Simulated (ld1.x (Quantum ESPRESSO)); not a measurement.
Building the ultrasoft potential for tellurium (Te) (PBE, scalar-relativistic).

tellurium, ultrasoft, made with ld1.x (Quantum ESPRESSO) 7.5 (PBE, scalar-relativistic). Core [Kr], reference 4d10 5s2 5p4. Waves: 5s (bound): rcut 1.70, rcutus 2.15 bohr; 5s channel at 3.3 Ry: rcut 1.70, rcutus 2.15 bohr; 5p (bound): rcut 1.85, rcutus 2.25 bohr; 5p channel at 0.05 Ry: rcut 1.85, rcutus 2.25 bohr; 4d (bound): rcut 1.15, rcutus 1.60 bohr; 4d channel at -2.55 Ry: rcut 1.15, rcutus 1.60 bohr. Local part: all-electron potential smoothed inside 1.45 bohr (lloc = -2). Core correction: a·sin(br)/r model core, default radius (core density twice the valence density). Augmentation charge: PSQ, inside the norm-conserving radii.

(1) Is a potential produced?

## Answers

(1) No. ld1.x (Quantum ESPRESSO) 7.5 stopped with "chargeps: negative rho": the spherical valence density built from the smooth waves and the augmentation charge turned negative at some radius.

Time and hardware: the run behind this lasted 0.63 s of wall time on one thread (processor not recorded).
